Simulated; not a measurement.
Values are calculated unless marked as measured or tabulated.
Q: Excited configurations of Lr III: one electron is placed in a higher orbital outside [Rn] 5f14. The ground configuration is [Rn] 5f14 7s1. Code: a radial shooting solver on a logarithmic mesh with Libxc functionals. Model: scalar-relativistic Kohn-Sham, PBE, spin-polarised, spherical densities, finite nucleus; open shells are filled with parallel spins first (spin-orbit coupling, left out, can overturn this in heavy ions); Fermi nuclear charge, rms radius 5.95 fm (estimated from 0.836 A^(1/3) + 0.57 fm). Excitation = E - E(ground); binding = E(ion) - E, where the ion is the core of charge +3; n* = 3/sqrt(2 binding) in atomic units, and the quantum defect is n - n*.

outer orbital  excitation (eV)  binding (eV)     n*  quantum defect  eigenvalue (eV)  <r> (bohr)
6d                       2.874        19.179  2.527           3.473          -14.843       2.476
6f                      14.040         8.013  3.909           2.091           -6.453       5.748
7p                       6.730        15.323  2.827           4.173          -12.906       3.929
7d                      12.481         9.572  3.577           3.423           -8.065       5.750

Estimate the row for 7f.

A: excitation (eV) 16.692; binding (eV) 5.360; n* 4.779; quantum defect 2.221; eigenvalue (eV) -4.467; <r> (bohr) 9.839. The Delta-SCF ionisation energy is 22.053 eV (NIST Atomic Spectra Database: 21.80 eV, theoretical). Self-interaction in the functional shifts the binding energies and quantum defects, so they are the method's values and not measured ones.

Run times: 7 timed runs behind this took 0.46 to 0.54 s of wall time each (median 0.48 s), on one thread (processor not recorded).
